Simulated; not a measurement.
Vertical ionisation energy (eV) of eight silicon and germanium compounds: PBE beside PBE0, computed with an electronic-structure code for isolated molecules in the bases named; differences from unrounded values. The eight are the first of their class met in an unordered collection, after screening for sound electronic states; none was chosen by its value. Functionals give these values as differences of separate SCF runs (ΔSCF), EOM-CCSD as a root; each molecule has one DFT geometry for both levels.

```
molecule                                         basis   PBE0    PBE  difference
------------------------------------------  ----------  -----  -----  ----------
CH6FNOSi, SMILES F[SiH](OC)N                 def2-SVPD  10.24   9.77       -0.48
C₃H₉NSi₂, SMILES N#CCC[SiH2][SiH3]           def2-SVPD  10.19   9.84       -0.34
C4H5NSi, SMILES [SiH](C#C)(C#C)N            def2-TZVPD   9.55   9.14       -0.41
C₄H₇FSi, SMILES C[Si@@H](C=C=C)F             def2-SVPD   9.70   9.50       -0.20
CH11NOSi3, SMILES O[Si@@H]([SiH3])CN[SiH3]   def2-SVPD   8.48   8.19       -0.30
CH6ClFOSi2, SMILES C[Si@]([SiH2]F)(Cl)O      def2-SVPD  10.00   9.57       -0.44
CH₅ClFNSi, SMILES NC[Si@H](F)Cl             def2-TZVPD   9.28   9.03       -0.26
CH3F3OSi, SMILES O[Si](F)(F)CF              def2-TZVPD  11.92  11.33       -0.59
```

PBE lies below PBE0 in 8 and above it in 0 of the eight; the mean signed difference is -0.38 and the largest -0.59 eV.
